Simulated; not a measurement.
Reactions of C3H8S2, SMILES `SCCCS`.

Calculated with an electronic-structure code (gas phase, PBE0-D4/def2-TZVP geometries, no zero-point term in ΔE). CBS: MP2 limit from def2 TZ/QZ plus the TZ coupled-cluster correction, frozen cores. This one scheme is used for every species, atoms too. Functionals use def2-TZVPP. Open shells (•) are unrestricted, without spin–orbit coupling. Spin–orbit coupling would lower the free atoms: a little for C, S. Each species was taken in one conformer, which may not be the lowest. Close contacts that the SMILES don't draw, and that count in the energies: S···Al 2.54 Å in `[AlH2][O]CS`.

| reaction | PBE-D4 (kJ/mol) | CCSD(T)/CBS(def2) (kJ/mol) |
| --- | --- | --- |
| `SCCCS` → `CCSSC` | -41 | -26 |
| `SCCCS` + NH₃ → `NCCS` + CH₃SH | 31 | 37 |
| `SCCCS` + `O[SiH2]F` → `O[SiH](F)CS` + `CCS` | -46 | -41 |
| `SCCCS` → 3 C• + 8 H• + 2 S• | 4785 | 4695 |
| `SCCCS` + H₂O → `OCCCS` + H₂S | 37 | 41 |
| `SCCCS` + `[OH][AlH2]` → `[AlH2][O]CS` + `CCS` | 13 | 33 |
| `SCCCS` + H₂ → `CCS` + CH₃SH | -55 | -54 |
| `SCCCS` + H–F → `FCS` + `CCS` | 35 | 52 |
| `SCCCS` + `O[SiH3]` → `[SiH3]OCCS` + CH₃SH | 43 | 47 |
| `SCCCS` → `[CH2]` (triplet) + `SCCS` | 437 | 433 |

Largest T1 diagnostic: 0.012, for `[OH][AlH2]`.

Wall-clock times of runs on species here (2 to 13 atoms): PBE0-D4/def2-TZVPP single point (20 runs), 0.05 to 4.9 s each; PBE0-D4/def2-TZVP vibrational analysis (17 runs), 0.15 s to 4.7 min each. They ran on 2 to 4 threads of various AMD EPYC, Arm Neoverse and Intel Xeon processors (where recorded). Some hosts were shared, and the program was a development build.
